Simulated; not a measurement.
`[SiH3]C[AsH][SiH3]`, charge 0, multiplicity 1.

Task: Give a relaxed structure at PBE0-D4/def2-TZVP. (Best estimate.)

Result: Computed: 
Z-matrix (Å, degrees):
```
Si
C 1 1.872
H 1 1.489 2 110.8
H 1 1.487 2 110.0 3 120.4
H 1 1.487 2 109.8 3 -120.1
As 2 1.989 1 111.3 3 -175.9
H 2 1.093 1 109.6 3 -58.5
H 2 1.092 1 110.2 3 60.2
Si 6 2.362 2 96.2 1 -157.2
H 6 1.525 2 96.0 1 -64.4
H 9 1.489 6 111.8 2 45.9
H 9 1.487 6 108.2 2 -73.5
H 9 1.487 6 110.0 2 167.7
```
This is one stationary point; other conformers may exist.

Wall time of a run on this molecule (13 atoms): PBE0-D4/def2-TZVP relaxation, 89 s. It ran on 4 threads of Arm Neoverse V1. The host was shared with other jobs. The program was a development build.
